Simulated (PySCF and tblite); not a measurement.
Results of a calculation; reference values are marked as such.
C6H13N, numbered as in [CH3:1][N:2]1[CH2:3][CH2:4][CH2:5][CH2:6][CH2:7]1.

The ensemble was built from 90 distance-geometry starts (ETKDG and KDG, MMFF94s, GFN2-xTB) and rests on PBE0-D3(BJ)/def2-SVP geometries. Weights use PBE0-D3(BJ)/def2-TZVP energies plus GFN2-xTB zero-point and thermal terms (modes under about 100 cm⁻¹ blended into free rotors). Symmetry numbers and mirror images are counted. Conformers within 4 kcal/mol (GFN2-xTB free energy) were kept, 5 at most. Codes: tblite and PySCF.

An NOE distance is ⟨r⁻⁶⟩^(−1/6) over all pairs of like atoms and, for the average, over conformers.

The 6-ring runs over atoms 2–3–4–5–6–7.

```tsv
conformer	shape	weight %
1	6-ring chair (all substituents equatorial)	99.8
2	6-ring chair (C1 axial)	0.2
```

Task: Which H–H contacts under 3.5 Å would NOEs report (pairs on one atom left out) at 298.15 K?

Result: 
| pair | in 1 (Å) | in 2 (Å) | average (Å) |
| --- | --- | --- | --- |
| H4/H6 ··· H5 | 2.58 | 2.58 | 2.58 |
| H1 ··· H3/H7 | 2.79 | 2.97 | 2.79 |
| H3/H7 ··· H4/H6 | 2.84 | 2.87 | 2.85 |
| H3/H7 ··· H5 | 3.20 | 3.17 | 3.20 |

Longer pairs under the limit may be missing.

Task: In a model where alignment follows shape alone (order matrix 0.002 × (3G/tr G − 1)/2, G the second moments of the atom positions; splitting J + 2D), what are the one-bond C–H dipolar couplings D?

Result: H1 4.7 Hz (4.7 in conformer 1), H3/H7 6.7 Hz (6.7 in conformer 1), H4/H6 7.5 Hz (7.5 in conformer 1), H5 1.0 Hz (1.0 in conformer 1).

Timing: the calculation behind this (20 atoms in its input) took 1.8 min (wall time) on one thread of Arm Neoverse V1. The host was shared, so the time is rough.
